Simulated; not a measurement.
Reactions of C2H8InNO (`C[O][In]([CH3])[NH2]`).

Isolated molecules relaxed with PBE0-D4/def2-TZVP; ΔE leaves out vibrations. CCSD(T)/CBS is the MP2 limit (def2-TZVPP, def2-QZVPP) plus CCSD(T) − MP2 in def2-TZVPP, frozen cores. This one scheme is used for every species, atoms too. DFT in def2-TZVPP. B3LYP here is the variant with VWN-RPA as its local correlation; programs differ in this. No spin–orbit coupling; open shells (•) take unrestricted orbitals. Spin–orbit coupling would lower the free atoms: a little for C, O; strongly for In. Elements past krypton have def2 core potentials. Bonds to Ga, Ge, Hf, In, Se are less sure, by a few kJ/mol each and by 10 to 20 or more in all where they break to atoms, as the def2 sets lack core-valence functions. Scalar relativity is left out up to krypton. One conformer a species, not always the lowest.

| reaction | B3LYP-D4 (kJ/mol) | CCSD(T)/CBS(def2) (kJ/mol) |
| --- | --- | --- |
| `C[O][In]([CH3])[NH2]` + GeH₄ → `[CH3][In]([NH2])[GeH3]` + CH₃OH | -26 | -24 |
| `C[O][In]([CH3])[NH2]` + HCl → `C[O][In]([CH3])[Cl]` + NH₃ | -125 | -119 |
| `C[O][In]([CH3])[NH2]` + `C[Se][SiH](O)F` → `CO[SiH](F)[Se]C` + `[CH3][In]([NH2])[OH]` | -1 | -2 |
| `C[O][In]([CH3])[NH2]` + `[OH][Hf]([OH])([OH])[SH]` → `C[O][In]([NH2])[SH]` + `[CH3][Hf]([OH])([OH])[OH]` | 34 | 34 |
| `C[O][In]([CH3])[NH2]` + H₂S → `C[O][In]([CH3])[SH]` + NH₃ | -86 | -83 |
| `C[O][In]([CH3])[NH2]` + H–F → `C[O][In]([NH2])[F]` + CH₄ | -82 | -70 |
| `C[O][In]([CH3])[NH2]` → 2 C• + 8 H• + In• + N• + O• | 4467 | 4500 |
| `C[O][In]([CH3])[NH2]` + HCl → `[CH3][In]([NH2])[Cl]` + CH₃OH | -102 | -99 |
| `C[O][In]([CH3])[NH2]` + `[OH][Ga]([OH])[CH2]F` → `C[O][In]([NH2])[F]` + `C[CH2][Ga]([OH])[OH]` | -124 | -133 |
| `C[O][In]([CH3])[NH2]` → `[CH3][In][NH2]`• + `C[O]`• | 304 | 355 |

Largest T1 diagnostic: 0.019, for `C[O]`•.

Wall times of runs on species here (2 to 13 atoms): PBE0-D4/def2-TZVPP single point (23 runs), 0.15 to 8.5 s each on 2 to 4 threads, plus one NVIDIA H100 GPU for 4 of the runs; PBE0-D4/def2-TZVP vibrational analysis (19 runs), 1.2 s to 6.7 min each on 2 to 4 threads, plus one NVIDIA H100 GPU for 4 of the runs. They ran on various AMD EPYC, Arm Neoverse and Intel Xeon processors (where recorded). Some hosts and some GPUs were shared with other jobs. The program was a development build.
